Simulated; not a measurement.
Born–Oppenheimer molecular dynamics of C$_{2}$H$_{10}$MgOSi (15 atoms, charge 0, multiplicity 1). It starts from a rough guess of a transition structure, not a stationary point.

Theory: UKS PBE0-D4/STO-3G.

```
ensemble                      : NVE (velocity Verlet)
time step                     : 0.5 fs
steps asked                   : 150
starting velocities drawn for : 300 K
seed                          : 5617
```

Frames 5 fs apart, positions in Å, forces in eV/Å.

Velocities at 0 fs (Å/ps):

```
Mg -1.30 0.72 -2.05
O 7.58 4.49 1.12
C -2.56 -2.79 3.16
C -5.99 -5.01 -2.44
H 28.42 -9.88 18.92
Si 3.32 1.26 1.20
H -8.20 -6.24 0.64
H -12.74 -1.73 -3.00
H -39.11 0.61 -7.06
H -25.51 -18.29 -20.55
H -5.05 10.82 -2.05
H -18.20 5.03 -8.97
H 10.56 15.23 6.28
H 7.23 -19.57 18.17
H -17.08 -6.67 -12.88
```

```xyz
15
Properties=species:S:1:pos:R:3:forces:R:3 time_fs=0 energy_less_start_eV=0.000 T=300
Mg -1.055 -0.280 -0.581 0.94 0.66 0.54
O 1.358 -0.409 -0.658 -6.16 1.03 2.61
C 2.738 -0.487 -0.780 0.16 0.08 0.23
C -3.001 -0.062 -1.373 2.42 -0.18 0.94
H 0.892 -0.013 0.466 1.63 -0.67 -1.86
Si 0.029 0.543 2.033 -0.90 -0.45 -1.29
H 3.200 0.504 -0.671 0.74 0.40 0.02
H 3.161 -1.160 -0.022 0.71 -0.30 0.29
H 2.987 -0.880 -1.770 0.44 -0.21 -0.54
H -3.728 -0.274 -0.590 -0.21 -0.04 0.14
H -3.136 0.978 -1.674 -0.09 0.15 -0.06
H -3.242 -0.688 -2.230 0.06 -0.20 -0.18
H -0.806 1.768 2.142 0.43 -0.66 0.04
H 1.246 0.900 2.788 -0.49 -0.19 -0.46
H -0.643 -0.440 2.919 0.33 0.57 -0.41
15
Properties=species:S:1:pos:R:3:forces:R:3 time_fs=5 energy_less_start_eV=-0.320 T=487
Mg -1.057 -0.273 -0.587 0.50 0.93 1.58
O 1.348 -0.379 -0.631 -3.41 -0.15 -0.39
C 2.731 -0.500 -0.768 1.82 -0.18 -1.09
C -3.013 -0.086 -1.379 0.90 -0.44 0.17
H 1.173 -0.124 0.333 -0.64 0.71 1.65
Si 0.042 0.547 2.032 -1.07 -1.14 -3.16
H 3.246 0.501 -0.670 -0.04 -0.71 -0.12
H 3.183 -1.208 -0.013 -0.10 0.36 -0.63
H 2.869 -0.888 -1.816 0.66 0.17 0.77
H -3.838 -0.346 -0.681 0.73 0.33 0.11
H -3.165 0.972 -1.663 -0.01 -0.25 0.18
H -3.296 -0.667 -2.282 0.69 0.17 0.21
H -0.705 1.772 2.184 -0.11 0.23 0.31
H 1.226 0.783 2.827 0.21 -0.02 -0.09
H -0.693 -0.408 2.824 -0.14 0.00 0.49
15
Properties=species:S:1:pos:R:3:forces:R:3 time_fs=10 energy_less_start_eV=-0.345 T=505
Mg -1.054 -0.257 -0.579 0.71 0.88 1.63
O 1.287 -0.349 -0.604 1.07 0.53 3.78
C 2.750 -0.517 -0.777 -1.26 -0.19 -1.30
C -3.000 -0.116 -1.380 1.71 0.50 0.22
H 1.341 -0.106 0.504 -2.03 -0.13 -2.59
Si 0.045 0.541 2.007 -1.29 -0.87 -1.93
H 3.316 0.412 -0.686 0.02 0.76 0.11
H 3.213 -1.224 -0.087 -0.12 -0.55 0.55
H 2.909 -0.891 -1.781 0.38 -0.35 -0.89
H -3.826 -0.370 -0.722 0.03 -0.40 0.59
H -3.194 0.938 -1.621 0.24 0.14 0.01
H -3.209 -0.635 -2.316 0.28 -0.38 -0.20
H -0.612 1.806 2.287 0.07 0.10 -0.02
H 1.236 0.654 2.832 0.13 -0.05 -0.17
H -0.760 -0.361 2.815 0.06 0.00 0.19
15
Properties=species:S:1:pos:R:3:forces:R:3 time_fs=15 energy_less_start_eV=-0.832 T=792
Mg -1.043 -0.232 -0.554 1.15 0.70 1.39
O 1.237 -0.316 -0.547 1.56 -0.74 -1.70
C 2.753 -0.538 -0.811 -1.32 -0.06 0.37
C -2.957 -0.140 -1.376 1.44 0.19 0.51
H 1.107 -0.043 0.447 0.20 0.30 0.57
Si 0.038 0.529 1.966 -1.66 -0.14 0.17
H 3.352 0.409 -0.685 -0.74 -0.51 0.03
H 3.185 -1.300 -0.098 -0.58 0.62 -0.30
H 3.005 -0.930 -1.838 -0.94 0.40 0.60
H -3.758 -0.461 -0.675 0.54 -0.20 -0.54
H -3.175 0.922 -1.575 0.08 -0.16 -0.07
H -3.053 -0.661 -2.350 -0.16 0.06 0.63
H -0.504 1.853 2.381 0.37 -0.60 -0.54
H 1.271 0.516 2.788 -0.35 -0.08 -0.67
H -0.811 -0.311 2.848 0.40 0.21 -0.44
15
Properties=species:S:1:pos:R:3:forces:R:3 time_fs=20 energy_less_start_eV=-0.903 T=836
Mg -1.021 -0.201 -0.517 1.79 0.31 0.73
O 1.210 -0.295 -0.512 -0.32 -0.38 -1.43
C 2.721 -0.558 -0.837 -3.92 0.84 1.72
C -2.881 -0.159 -1.362 2.05 0.18 0.71
H 0.867 0.102 0.481 2.16 -0.52 -1.00
Si 0.017 0.515 1.924 -1.15 -0.27 -0.39
H 3.272 0.365 -0.671 0.44 0.58 0.04
H 3.067 -1.304 -0.126 0.47 -0.54 0.40
H 2.925 -0.916 -1.847 -0.51 -0.11 -0.60
H -3.611 -0.606 -0.698 -0.42 0.01 0.27
H -3.143 0.888 -1.545 -0.29 -0.11 -0.04
H -2.925 -0.698 -2.299 -0.08 -0.13 -0.51
H -0.331 1.817 2.368 -0.22 0.94 -0.18
H 1.262 0.358 2.615 0.58 -0.12 0.03
H -0.801 -0.240 2.809 -0.57 -0.67 0.27
15
Properties=species:S:1:pos:R:3:forces:R:3 time_fs=25 energy_less_start_eV=-1.774 T=1354
Mg -0.982 -0.166 -0.471 2.17 0.45 1.39
O 1.185 -0.283 -0.508 -0.24 0.06 -0.67
C 2.623 -0.564 -0.832 -1.29 0.40 0.83
C -2.772 -0.179 -1.335 -0.03 -1.01 -0.28
H 1.041 0.178 0.452 0.91 -0.76 -1.23
Si -0.015 0.499 1.880 -1.14 0.16 0.44
H 3.233 0.371 -0.662 -0.35 -0.73 -0.33
H 3.012 -1.359 -0.127 -0.16 0.50 -0.77
H 2.712 -0.898 -1.902 -0.05 0.20 0.81
H -3.505 -0.727 -0.704 0.32 0.60 -0.14
H -3.165 0.830 -1.524 -0.04 -0.22 0.08
H -2.813 -0.732 -2.298 0.17 0.49 0.32
H -0.185 1.909 2.299 0.03 -0.72 -0.14
H 1.328 0.181 2.427 -0.63 0.18 -0.09
H -0.874 -0.276 2.796 0.34 0.39 -0.21
15
Properties=species:S:1:pos:R:3:forces:R:3 time_fs=30 energy_less_start_eV=-1.810 T=1375
Mg -0.921 -0.126 -0.411 1.60 0.67 1.74
O 1.154 -0.276 -0.525 -0.19 1.93 2.67
C 2.496 -0.564 -0.817 1.50 -1.24 -2.71
C -2.658 -0.213 -1.313 -0.46 0.45 -0.41
H 1.413 0.214 0.374 -2.51 -0.76 -1.10
Si -0.056 0.484 1.839 -1.25 -0.25 -0.89
H 3.156 0.295 -0.709 0.29 0.73 0.01
H 2.943 -1.369 -0.231 -0.01 -0.65 0.56
H 2.498 -0.861 -1.860 0.70 -0.43 -0.88
H -3.370 -0.759 -0.706 -0.19 -0.59 0.38
H -3.194 0.731 -1.487 0.52 0.23 0.08
H -2.668 -0.698 -2.282 0.08 -0.39 -0.47
H -0.045 1.889 2.207 -0.08 -0.17 0.37
H 1.288 0.040 2.227 -0.14 0.15 0.11
H -0.897 -0.248 2.765 0.15 0.32 0.53
15
Properties=species:S:1:pos:R:3:forces:R:3 time_fs=35 energy_less_start_eV=-2.077 T=1533
Mg -0.846 -0.081 -0.336 0.03 0.08 -0.23
O 1.116 -0.251 -0.524 -2.46 0.15 -1.10
C 2.402 -0.587 -0.850 4.25 -1.69 -3.13
C -2.554 -0.245 -1.299 -0.50 -0.69 -0.34
H 1.313 0.202 0.305 -0.72 1.14 2.49
Si -0.109 0.467 1.791 -0.85 0.18 1.07
H 3.097 0.297 -0.764 -0.35 -0.64 0.07
H 2.843 -1.450 -0.268 -0.43 0.66 -0.10
H 2.419 -0.894 -1.924 0.23 0.00 0.38
H -3.233 -0.870 -0.671 0.42 0.14 -0.59
H -3.119 0.683 -1.434 0.23 0.20 -0.01
H -2.508 -0.711 -2.307 -0.13 0.09 0.59
H 0.084 1.834 2.193 -0.05 0.31 0.25
H 1.216 -0.071 2.048 0.27 -0.02 0.29
H -0.882 -0.146 2.846 0.06 0.09 0.35
15
Properties=species:S:1:pos:R:3:forces:R:3 time_fs=40 energy_less_start_eV=-1.438 T=1156
Mg -0.770 -0.035 -0.265 -2.39 -1.01 -3.81
O 1.052 -0.214 -0.524 -0.13 1.18 0.78
C 2.375 -0.637 -0.935 -1.09 0.56 0.80
C -2.456 -0.285 -1.290 1.06 0.38 0.44
H 1.006 0.261 0.481 2.21 -1.79 -3.25
Si -0.167 0.453 1.756 0.46 1.85 6.33
H 3.025 0.226 -0.807 0.94 0.31 -0.02
H 2.692 -1.460 -0.290 0.56 -0.47 0.19
H 2.398 -0.951 -1.981 -0.26 -0.16 -0.47
H -3.051 -0.985 -0.719 -0.72 -0.08 0.31
H -2.990 0.670 -1.380 -0.23 -0.33 -0.05
H -2.367 -0.728 -2.270 0.08 -0.01 -0.69
H 0.193 1.815 2.222 -0.24 -0.60 -0.46
H 1.182 -0.174 1.947 -0.49 0.26 0.64
H -0.844 -0.023 2.985 0.24 -0.06 -0.74
15
Properties=species:S:1:pos:R:3:forces:R:3 time_fs=45 energy_less_start_eV=-1.267 T=1055
Mg -0.720 0.002 -0.229 -4.67 -0.92 -4.08
O 0.989 -0.172 -0.535 4.45 -2.07 -6.05
C 2.339 -0.679 -1.011 -1.07 0.61 1.24
C -2.343 -0.326 -1.276 -0.08 -0.91 -0.49
H 1.152 0.109 0.349 1.77 0.99 4.06
Si -0.222 0.452 1.770 1.12 1.03 5.13
H 3.088 0.153 -0.864 -0.57 -0.62 -0.39
H 2.622 -1.513 -0.310 -0.06 0.33 -0.74
H 2.319 -1.022 -2.073 -0.27 0.24 0.58
H -2.975 -1.074 -0.748 0.17 0.60 -0.33
H -2.915 0.605 -1.342 -0.31 -0.11 -0.15
H -2.223 -0.723 -2.308 -0.10 0.38 0.51
H 0.263 1.724 2.169 0.18 1.06 -0.06
H 1.060 -0.230 1.966 0.24 -0.12 0.07
H -0.780 0.079 3.012 -0.80 -0.49 0.68
15
Properties=species:S:1:pos:R:3:forces:R:3 time_fs=50 energy_less_start_eV=-1.293 T=1070
Mg -0.711 0.030 -0.230 -2.69 -0.29 -1.49
O 0.998 -0.145 -0.586 7.67 -0.17 3.14
C 2.279 -0.711 -1.069 -0.98 -0.53 -1.33
C -2.232 -0.375 -1.270 -1.88 0.79 -1.08
H 1.515 -0.030 0.413 -3.57 0.28 -2.46
Si -0.268 0.462 1.829 1.24 1.25 4.65
H 3.092 0.011 -0.996 0.26 0.71 -0.14
H 2.566 -1.555 -0.440 0.02 -0.66 0.30
H 2.183 -1.061 -2.098 -0.03 -0.07 -0.52
H -2.902 -1.091 -0.815 -0.06 -0.85 0.17
H -2.894 0.504 -1.335 0.30 0.13 -0.07
H -2.089 -0.664 -2.302 0.06 -0.45 -0.56
H 0.344 1.789 2.088 -0.47 -0.51 0.03
H 0.985 -0.304 2.017 0.21 0.05 -0.17
H -0.857 0.097 3.126 -0.07 0.30 -0.47
15
Properties=species:S:1:pos:R:3:forces:R:3 time_fs=55 energy_less_start_eV=-2.101 T=1547
Mg -0.728 0.055 -0.247 0.80 0.28 0.76
O 1.100 -0.122 -0.617 -1.92 0.91 -1.64
C 2.210 -0.755 -1.150 3.14 -1.75 -1.59
C -2.158 -0.420 -1.290 -2.92 -1.13 -2.59
H 1.326 -0.073 0.310 0.73 0.52 3.57
Si -0.303 0.481 1.925 1.39 -0.08 0.86
H 3.091 -0.049 -1.167 -0.44 -0.58 0.00
H 2.497 -1.672 -0.558 -0.11 0.63 -0.32
H 2.033 -1.095 -2.188 -0.20 0.21 0.07
H -2.801 -1.227 -0.877 0.51 0.28 -0.28
H -2.833 0.439 -1.347 -0.21 0.16 -0.09
H -1.955 -0.677 -2.349 -0.17 -0.09 0.46
H 0.336 1.790 2.028 -0.21 -0.09 0.57
H 0.939 -0.359 2.043 -0.40 0.47 0.23
H -0.969 0.165 3.173 0.02 0.26 -0.01
```

Of the whole run (75 fs, mean temperature of the second half 1406 K): The conserved energy stayed within 0.67 meV per atom of its start (net change -0.34 meV per atom), so the integration is sound. The kinetic energy rose, since the run started high on the potential surface and went downhill. A run of 0.075 ps of so small a system gives no equilibrium averages. The orbitals were unrestricted but ended closed-shell. Limits of this set-up: minimal basis.

The run took 12 min on 1 thread of Arm Neoverse V2, on a shared host, peak memory 0.16 GiB.
